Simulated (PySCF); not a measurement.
Compound: [Cu(C2H4)3]+, C₆H₁₂Cu (charge +1 and singlet state).
Z-matrix (Å and degrees, PBE0-D3(BJ)/def2-SVP geometry), rows numbered from 1:
```
Cu
C   1  2.2018
C   2  1.3599  1   71.95
H   2  1.0948  1  104.34  3   118.48
H   2  1.0946  1  104.45  3  -118.50
H   3  1.0949  1  104.25  2   118.53
H   3  1.0946  1  104.47  2  -118.49
C   1  2.2009  2   84.02  3   178.05
C   8  1.3599  1   71.98  2   178.42
H   8  1.0949  1  104.29  9   118.51
H   8  1.0947  1  104.52  9  -118.48
H   9  1.0947  1  104.43  8   118.47
H   9  1.0947  1  104.30  8  -118.52
C   1  2.2014  2  120.00  3    -2.93
C  14  1.3599  1   72.03  2  -179.50
H  14  1.0947  1  104.29 15   118.48
H  14  1.0947  1  104.43 15  -118.52
H  15  1.0948  1  104.37 14   118.51
H  15  1.0946  1  104.38 14  -118.50
```

Computed at PBE0/pcSseg-1 (pcSseg-2 on Cu) (PySCF, non-relativistic), with Q(63Cu) = −0.22 b: Cu1, 63Cu (I = 3/2): χzz = -10.56 MHz, η = 0.012.

(1) Where would the pure quadrupole (NQR) lines of 63Cu at Cu1 fall for the rigid, isolated species?

Answers

(1) From ν = (|χ|/2)√(1 + η²/3): ν = 5.279 MHz (copper bonded to 6 C).

In a crystal, neighbours and librations shift these lines. The small basis limits the accuracy of the gradients. Field gradients at transition-metal nuclei can change strongly with the functional.

Time and hardware: the PBE0/pcSseg-1 Cu:pcSseg-2 NMR shielding run behind this (19 atoms in its input) took 2.9 min of wall time on one thread of Intel Xeon at 2.5 GHz, with a peak memory of 1.3 GiB. The host was shared with other jobs.
